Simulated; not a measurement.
Species: Ar2+. Configuration: [Ne] 3s2 3p4.

All-electron calculation, Dirac Kohn-Sham, LDA (Slater exchange, Perdew-Wang correlation), spin-unpolarised, spherical densities, finite nucleus; open shells are shared between the two j in proportion to 2j + 1; Fermi nuclear charge, rms radius 3.4274 fm. Program: a radial shooting solver on a logarithmic mesh with Libxc functionals.

Energy parts (eV):
total: -14317.568
kinetic: 14395.517
electron-nucleus: -33770.208
Hartree: 5831.984
exchange-correlation: -774.861

Orbitals (lengths in bohr, moments of r in powers of bohr; <r^-3> diverges for s and p1/2):
1s1/2: occ. 2; eigenvalue (eV) -3140.805
2s1/2: occ. 2; eigenvalue (eV) -325.8755
2p1/2: occ. 2; eigenvalue (eV) -261.3839
2p3/2: occ. 4; eigenvalue (eV) -259.1490; <r^-3> 125.4
3s1/2: occ. 2; eigenvalue (eV) -50.4601
3p1/2: occ. 1.33333; eigenvalue (eV) -35.6427
3p3/2: occ. 2.66667; eigenvalue (eV) -35.4152; <r^-3> 12.84

The highest occupied level is 3p3/2 at -35.415 eV. The density falls to 0.001 e/bohr^3 at r = 3.19 bohr. For comparison, the ionisation energy in NIST's Atomic Spectra Database is 40.74 eV (semi-empirical). In exact Kohn-Sham theory the highest level is minus the ionisation energy, but local and semilocal functionals leave it too shallow, through self-interaction and a potential that decays too fast; potentials with the right tail come closer. Summed over all electrons, <r^2> = 15.64 bohr^2, which gives a Langevin (diamagnetic) susceptibility term of -12.4 x 10^-6 cm^3/mol.

Beside tabulated values, note that spin-unpolarised runs miss the spin-polarisation part of the exchange energy of open shells.

The calculation behind this took 0.1 s of wall time on one thread (processor not recorded).
